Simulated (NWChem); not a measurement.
System: Al₂Br₂F₄; SMILES of its parts [F][Al]([F])[Br].[F][Al]([F])[Br]

```xyz
8

Al     1.6332     0.0143    -0.0031
Al    -1.6332    -0.0143    -0.0031
Br    -0.0158     1.7803     0.0008
F      2.4408     0.0217     1.4379
F      2.4322     0.0214    -1.4491
Br     0.0158    -1.7803     0.0008
F     -2.4408    -0.0217     1.4379
F     -2.4322    -0.0214    -1.4491
```
Atoms are numbered in this order, from 1.

Level: PBE0/def2-SVP (NWChem), optimised geometry, unscaled harmonic frequencies. This build's default masses of Se (78.918 u) and Br (79.917 u) are each other's, which moves their modes by up to 0.6 %.

```tsv
frequency (cm⁻¹)	IR intensity (km/mol)
21	1.6
101	0.0
113	0.0
116	0.0
145	0.0
163	20.3
168	8.1
181	0.0
185	23.4
206	0.0
245	0.0
310	180.3
330	0.0
415	305.1
785	268.8
800	0.0
975	0.0
978	204.7
```

```json
{
 "zero_point_energy": "8.9 kcal/mol",
 "thermal correction to the enthalpy at 298.15 K (with zero-point energy)": "16.6 kcal/mol",
 "heat capacity Cv": "33.6 cal/(mol K)",
 "entropy at 298.15 K and 1 atm (symmetry number 4)": "108.4 cal/(mol K)",
 "dipole_moment": "0.01 D"
}
```

Rigid rotor and harmonic oscillator; modes under 100 cm⁻¹ make the entropy uncertain.
